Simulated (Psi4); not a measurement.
CH₃Se, charge -1, singlet, at a GFN2-xTB geometry (a state made from the parent by changing its charge) (a gas-phase anion, which may not be bound at this level). Base run: Psi4 1.11 with R2SCAN/3-21G.

Geometry (Å):
```xyz
5

C     -1.5123     0.0180    -0.0212
Se     0.4313    -0.0051     0.0061
H     -1.8596    -0.6103    -0.8383
H     -1.8494     1.0417    -0.1677
H     -1.8815    -0.3649     0.9275
```
Charge -1, spin multiplicity 1.
All else is at Psi4's defaults (density fitting, Cartesian functions).
Base energy -2429.75639 Eh.

Variants of this job, named by their change:

```csv
change,ΔE vs base (µEh),SCF cycles,grid points,basis functions
base,0.0,8,106998,38
scf_type = direct,216,10,106998,38
guess = modhuckel,0.0,8,106998,38
dft_radial_scheme = multiexp,187,8,112321,38
guess = huckel,0.0,8,106998,38
level_shift = 0.3,0.0,7,106998,38
diis_max_vecs = 3,0.0,8,106998,38
df_basis_scf = cc-pvqz-jkfit,-341,8,106998,38
dft_nuclear_scheme = stratmann,0.1,8,99696,38
scf_initial_accelerator = ediis,0.0,8,106998,38
dft_nuclear_scheme = becke,12.8,8,106238,38
e_convergence = 1e-4,0.0,8,106998,38
scf_initial_accelerator = none,0.0,8,106998,38
```

A gas-phase anion may not be bound at this level; its values then depend on the basis.
